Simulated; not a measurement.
One change: `CC1=CC(C(F)(F)F)=[O+][Ti-]([CH3])([F])([Cl])[O]1` becomes `CC1=CC(C(F)(F)F)=[O+][Ti-]([F])([F])([Cl])[O]1`.

PBE0-D4/def2-TZVP geometries, multiplicity 1.

Scalar relativity is left out up to krypton.

```
                             property  `CC1=CC(C(F)(F)F)=[O+][Ti-]([CH3])([F])([Cl])[O]1`
  HOMO–LUMO gap (PBE/def2-TZVPP) / eV                                                2.95
   HOMO energy (PBE0/def2-TZVPP) / eV                                               -8.13
 HOMO–LUMO gap (PBE0/def2-TZVPP) / eV                                                5.21
   LUMO energy (PBE0/def2-TZVPP) / eV                                               -2.93
  HOMO energy (B3LYP/def2-TZVPP) / eV                                               -7.89
LUMO energy (ωB97M-V/def2-TZVPP) / eV                                               -0.84
```

What does the change do to each property? (An estimate is asked.)

The calculation gave: 
| property | `CC1=CC(C(F)(F)F)=[O+][Ti-]([F])([F])([Cl])[O]1` | shift |
| --- | --- | --- |
| HOMO–LUMO gap (PBE/def2-TZVPP) / eV | 3.28 | 0.33 |
| HOMO energy (PBE0/def2-TZVPP) / eV | -8.50 | -0.37 |
| HOMO–LUMO gap (PBE0/def2-TZVPP) / eV | 5.25 | 0.04 |
| LUMO energy (PBE0/def2-TZVPP) / eV | -3.25 | -0.32 |
| HOMO energy (B3LYP/def2-TZVPP) / eV | -8.29 | -0.40 |
| LUMO energy (ωB97M-V/def2-TZVPP) / eV | -1.14 | -0.30 |

With PBE0 the HOMO falls by 0.37 eV and the LUMO falls by 0.32 eV, so the gap widens by about 0.05 eV. PBE moves the HOMO by -0.62 eV and ωB97M-V by -0.27 eV.

B3LYP here is the variant with VWN-RPA as its local correlation; programs differ in this.

Wall times of runs on species here (18 to 21 atoms): PBE0-D4/def2-TZVPP single point (2 runs), 2.4 to 2.5 s each; B97M-V/def2-TZVPP single point (2 runs), 2.8 to 3.4 s each; wB97M-V/def2-TZVPP single point (2 runs), 4 to 5 s each; PBE0-D4/def2-TZVP relaxation (2 runs), 19 to 30 s each. They ran on one NVIDIA H100 GPU, with 11 threads of AMD EPYC 7R13. The hosts were shared, and the program was a development build.
